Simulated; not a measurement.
Species: Pa III. Configuration: [Hg] 5f2.25 6p5.75 6d1 (fractional occupations, a model configuration). Calculated with a radial shooting solver on a logarithmic mesh with Libxc functionals: Dirac Kohn-Sham, PBEsol, spin-unpolarised, spherical densities, point nucleus; open shells fill j = l - 1/2 first.

Radial electron density D(r) = 4 pi r^2 rho(r):

r (bohr),D(r) (e/bohr)
0.002275,59.29
0.003133,81.74
0.00428,105.7
0.005847,127.1
0.008052,139.5
0.011,137.5
0.01515,126.5
0.0207,124.8
0.02827,146.6
0.03894,173.7
0.0532,165.4
0.07326,141.7
0.1001,160.0
0.1367,161.9
0.1883,110.2
0.2572,114.7
0.3542,107.7
0.4839,54.44
0.6611,37.90
0.9105,25.85
1.244,13.32
1.713,7.962
2.34,3.467
3.197,0.8589
4.403,0.1313
6.015,0.01243
8.283,0.0003612

D(r) has 4 maxima, at r = 0.00901, 0.0429, 0.119, 0.297 bohr, and minima at 0.0184, 0.0756, 0.212 bohr, inside which lie 2.07, 10.94, 30.16 electrons.

The calculation behind this needed 0.23 s of wall time on one thread (processor not recorded).
